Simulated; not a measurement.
Results of a calculation; reference values are marked as such.
The curium ion Cm2+ inside a hard spherical wall (all orbitals vanish at R), configuration held at [Rn] 5f8 and not refilled when levels cross. Level of theory: scalar-relativistic Kohn-Sham, LDA (Slater exchange, VWN5 correlation), spin-polarised, spherical densities, finite nucleus; open shells are filled with parallel spins first (spin-orbit coupling, left out, can overturn this in heavy ions); Fermi nuclear charge, rms radius 5.8153 fm (a radial shooting solver on a logarithmic mesh with Libxc functionals). Eigenvalues in eV for spin up, with the zero of energy where the potential of the charges vanishes at infinity; a dash marks a level that is unbound or too diffuse for the functional's potential to be trusted. A positive occupied level is held by the wall or, in an anion where self-interaction has pushed it up, behind a barrier. The pressure on the wall is -dE/dV.

R (bohr),E (hartree),kinetic (hartree),e(5d),e(6s),e(6p),e(5f),"e(7s, empty)","e(6d, empty)",pressure (GPa)
free,-31183.7053,37301.046,-131.31,-67.881,-38.319,-18.260,-15.312,-13.770,0
15,-31183.7053,37301.046,-131.31,-67.881,-38.319,-18.260,-15.312,-13.770,< 0.0001
12,-31183.7053,37301.046,-131.31,-67.881,-38.319,-18.260,-15.312,-13.770,< 0.0001
10,-31183.7053,37301.046,-131.31,-67.881,-38.319,-18.260,-15.311,-13.770,< 0.0001
6,-31183.7042,37301.056,-131.25,-67.830,-38.275,-18.204,-14.797,-13.564,0.141
5,-31183.6964,37301.128,-130.98,-67.609,-38.080,-17.957,-13.252,-12.907,1.84
3,-31182.7371,37307.287,-121.59,-60.163,-29.836,-9.234,20.303,2.813,621
2.5,-31180.2885,37320.008,-109.37,-49.494,-16.189,2.701,64.395,24.450,3300

Time and hardware: 8 timed runs behind this needed 0.31 to 0.39 s of wall time each (median 0.36 s), on one thread (processor not recorded).
